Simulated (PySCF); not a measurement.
Order these species by their calculated properties.

All species are isolated and taken at one optimised geometry, non-relativistic unless stated. Electronic properties by PySCF.

The conformers computed, where there is a choice (atom-mapped SMILES and torsion angles):
- `[CH2:1]=[CH:2][CH2:3][Se@:4](=[O:5])[CH2:6][C:7]([F:8])([F:9])[F:10]`: C1–C2–C3–Se4 89°, C2–C3–Se4–O5 166°, C3–Se4–C6–C7 169°, Se4–C6–C7–F8 167°
- `[CH3:1][O+:2]([BH2-:3][Br:4])[CH2:5][C:6]([F:7])([F:8])[F:9]`: C1–O2–B3–Br4 -72°, C1–O2–C5–C6 -94°, O2–C5–C6–F7 179°
- `[CH3:1][N:2]([CH3:3])[C:4](=[O:5])[GeH2:6][O:7][SiH3:8]`: C1–N2–C4–O5 -179°, N2–C4–Ge6–O7 4°, C4–Ge6–O7–Si8 112°
- `[CH3:1][CH2:2][NH:3][C:4]([CH3:5])=[O:6]`: C1–C2–N3–C4 99°, C2–N3–C4–C5 -175°

The conformers of `O=CO[C@@H]1CC[C@H]2O[C@@H]12` aren't listed.

(1) Rank by electronic spatial extent ⟨r²⟩ about the centre of nuclear charge, lowest first (CAM-B3LYP/def2-SVPD at PBE0-D3(BJ)/def2-SVP geometries).
A. `C=CC[Se@](=O)CC(F)(F)F`
B. `CN(C)[C](=O)[GeH2][O][SiH3]`
C. `O=C1C=C(Cl)C(=O)C=C1Cl`
D. `C[O+]([BH2-]Br)CC(F)(F)F`

(2) By how much do the two ends of that ranking differ?

(3) Rank by smallest rotational constant, highest first (PBE0-D3(BJ)/def2-SVP).
A. `CCNC(C)=O`
B. `CN(C)[C](=O)[GeH2][O][SiH3]`
C. `C1OCCNC1`
D. `C[O+]([BH2-]Br)CC(F)(F)F`

(4) Rank by dipole moment, lowest first (CAM-B3LYP/def2-SVPD at PBE0-D3(BJ)/def2-SVP geometries).
A. `C=CC[Se@](=O)CC(F)(F)F`
B. `CN(C)[C](=O)[GeH2][O][SiH3]`
C. `O=C1C=C(C(=O)C=C1Cl)Cl`
D. `C[O+]([BH2-]Br)CC(F)(F)F`

(5) By how much do the two ends of that ranking differ?

(6) Rank by static isotropic polarisability, lowest first (CAM-B3LYP/def2-SVPD at PBE0-D3(BJ)/def2-SVP geometries).
A. `C=CC[Se@](=O)CC(F)(F)F`
B. `FC(F)(F)C[O+](C)[BH2-]Br`
C. `CN(C)[C](=O)[GeH2][O][SiH3]`
D. `O=C1C=C(Cl)C(=O)C=C1Cl`
E. `O=CO[C@@H]1CC[C@H]2O[C@@H]12`

(7) Rank by HOMO–LUMO gap, highest first (CAM-B3LYP/def2-SVPD at PBE0-D3(BJ)/def2-SVP geometries).
A. `O=C1C=C(Cl)C(=O)C=C1Cl`
B. `CN(C)[C](=O)[GeH2][O][SiH3]`
C. `C=CC[Se@](=O)CC(F)(F)F`
D. `O=CO[C@@H]1CC[C@H]2O[C@@H]12`
E. `C[O+]([BH2-]Br)CC(F)(F)F`

(8) Rank by HOMO energy, lowest first (CAM-B3LYP/def2-SVPD at PBE0-D3(BJ)/def2-SVP geometries).
A. `O=C1C=C(Cl)C(=O)C=C1Cl`
B. `C=CC[Se@](=O)CC(F)(F)F`
C. `O=CO[C@@H]1CC[C@H]2O[C@@H]12`
D. `C[O+]([BH2-]Br)CC(F)(F)F`

(9) By how much do the two ends of that ranking differ?

Answers

(1) B (2037 bohr²), C (2076 bohr²), A (2147 bohr²), D (2275 bohr²).

(2) By 238 bohr², between `C[O+]([BH2-]Br)CC(F)(F)F` and `CN(C)[C](=O)[GeH2][O][SiH3]`.

(3) C (2.706 GHz), A (1.873 GHz), B (0.552 GHz), D (0.434 GHz).

(4) C (0.00 D), B (2.89 D), D (4.10 D), A (5.74 D).

(5) By 5.74 D, between `C=CC[Se@](=O)CC(F)(F)F` and `O=C1C=C(Cl)C(=O)C=C1Cl`.

(6) E (75.4 au), B (81.9 au), A (97.9 au), D (105.2 au), C (109.3 au).

(7) D (10.47 eV), E (9.41 eV), B (9.22 eV), C (8.28 eV), A (6.56 eV).

(8) A (-9.66 eV), C (-9.49 eV), D (-8.64 eV), B (-8.46 eV).

(9) By 1.20 eV, between `C=CC[Se@](=O)CC(F)(F)F` and `O=C1C=C(Cl)C(=O)C=C1Cl`.

Wall-clock times: PBE0-D3(BJ)/def2-SVP geometry optimisation (4 runs, 15 to 19 atoms), 62 s to 7.9 min each; TDDFT CAM-B3LYP/def2-SVPD (5 runs, 12 to 19 atoms), 51 s to 13 min each. They ran on one thread of various Arm Neoverse and Intel Xeon processors (where recorded). This isn't a like-for-like benchmark. Some hosts were shared, so the times are rough.
